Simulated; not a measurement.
Computed with an electronic-structure code on PBE0-D4/def2-TZVP structures; ΔE is electronic, products minus reactants. CBS: MP2 limit from def2 TZ/QZ plus the TZ coupled-cluster correction, frozen cores. This one scheme is used for every species. Functionals use def2-TZVPP. HSE06 is defined as in plane-wave codes. Scalar relativity is left out up to krypton. One conformer a species, not always the lowest.

`[CH3][Zn][BH]F` + `CC` → `C[CH2][Zn][CH3]` + `BF`  (formal exchange of groups at a Zn–B bond)

Problem. Is it downhill or uphill in electronic energy at CCSD(T)/CBS, and by how much? (Estimate.)

Solution. Computed: Nearly level: ΔE = -0.3 kJ/mol.

Problem. What do these levels give: r2SCAN-D4, B97M-V, HSE06-D4, PBE, PBE0, r2SCANh, r2SCAN0, BHLYP, HF/def2-SVP, HF/def2-TZVPP, HF/def2-QZVPP, CCSD/CBS(def2)? (Best estimate.)

Solution. The program gave: r2SCAN-D4 4.5, B97M-V 9.2, HSE06-D4 6.5, PBE 10.2, PBE0 8.6, r2SCANh 5.0, r2SCAN0 4.8, BHLYP 6.4, HF/def2-SVP 6.5, HF/def2-TZVPP 7.1, HF/def2-QZVPP 6.9, CCSD/CBS(def2) 1.3 kJ/mol.

Largest T1 diagnostic among the species: 0.014.

The D4 term adds −3.4 kJ/mol with B3LYP and −1.9 kJ/mol with PBE0; it sums over pairs of atoms, weighted by their polarisabilities, and B3LYP, whose exchange is more repulsive, gets the larger term. In def2-TZVPP, CCSD(T) changes the Hartree–Fock value by −8.1 kJ/mol (the triples alone add −1.6 kJ/mol) and MP2 changes it by −16.8 kJ/mol. Leaving LDA and LC-ωPBE aside and taking each functional with its dispersion term where it has one, the values, not all of them listed here, spread over 8.5 kJ/mol, from PBE-QIDH to B97M-V. LDA lies −4.1 kJ/mol from PBE without D4.

B3LYP here is the variant with VWN-RPA as its local correlation; programs differ in this.

Wall-clock times of runs on species here (4 to 12 atoms): CCSD(T)/def2-SVP single point (2 runs), 0.2 to 0.5 s each on 2 threads; r2SCAN-D4/def2-TZVPP single point (4 runs), 0.7 to 15 s each on 2 to 4 threads; LC-wPBE/def2-TZVPP single point (2 runs), 1.2 to 6.6 s each on 2 to 4 threads; CCSD(T)/def2-QZVPP single point (2 runs), 4.8 s to 4.8 min each on 2 threads. They ran on AMD EPYC 7R13 or Intel Xeon Platinum 8488C (where recorded). Some hosts were shared with other jobs. The program was a development build.
